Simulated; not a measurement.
Total energies of Zr₂C₂ from the program at PBE0-D4/def2-TZVP, gas phase (1 Eh = 27.2114 eV = 2625.5 kJ/mol). The reference geometry is relaxed at PBE0-D4/def2-TZVP.

```xyz
4

Zr    0.612    0.845    1.479
Zr   -1.294    0.421   -0.098
C     0.693   -0.408   -0.195
C    -0.011   -0.858   -1.186
```

| state | geometry | energy (Eh) |
| --- | --- | --- |
| charge 0 singlet | reference | -170.01855 |
| charge 1 doublet | reference | -169.79077 |
| charge 0 triplet | relaxed at PBE0-D4/def2-TZVP | -170.01300 |
| charge 0 quintet | relaxed at PBE0-D4/def2-TZVP | -170.00600 |
| free Zr atom (triplet) | – | -46.88229 |
| free C atom (triplet) | – | -37.80537 |

In the def2 sets Zr takes a core potential; there is no spin–orbit coupling.

Problem. Work out the vertical ionisation energy to the doublet.

Solution. E(charge 1 doublet) − E(charge 0 singlet) = -169.79077 − (-170.01855) = 0.22778 Eh = 6.20 eV. For comparison, −ε of the highest occupied level is 4.71 eV at this level, 1.49 eV less.

Problem. Which of the charge 0 states is lowest, and how far above it are the others?

Solution. The singlet. triplet: -170.01300 − (-170.01855) = 0.00555 Eh = 14.6 kJ/mol; quintet: -170.00600 − (-170.01855) = 0.01255 Eh = 33.0 kJ/mol.

Problem. What is the binding energy per atom against free atoms?

Solution. Atoms: 2 × (-46.88229) + 2 × (-37.80537) = -169.37532 Eh. Binding: -169.37532 − (-170.01855) = 0.64323 Eh = 17.50 eV, or 4.38 eV for each of 4 atoms (no zero-point energy, no counterpoise term).

At PBE0-D4/def2-TZVP the charge 1 doublet is spin-contaminated (final ⟨S²⟩ up to 0.97, 0.75 for a pure state). 

The structure comes from a short search, and lower isomers may exist.

Timing: 4 timed runs behind this (PBE0-D4/def2-TZVP single point; inputs of 4 atoms) took 2 to 23 s of wall time each, on 4 threads of Arm Neoverse V1. Launch command: `dft run in.yaml --threads 4 --pin off --events-out ev --progress --plain --max-ram 3916MiB`. The hosts were shared, so the times are rough. The program was a development build.
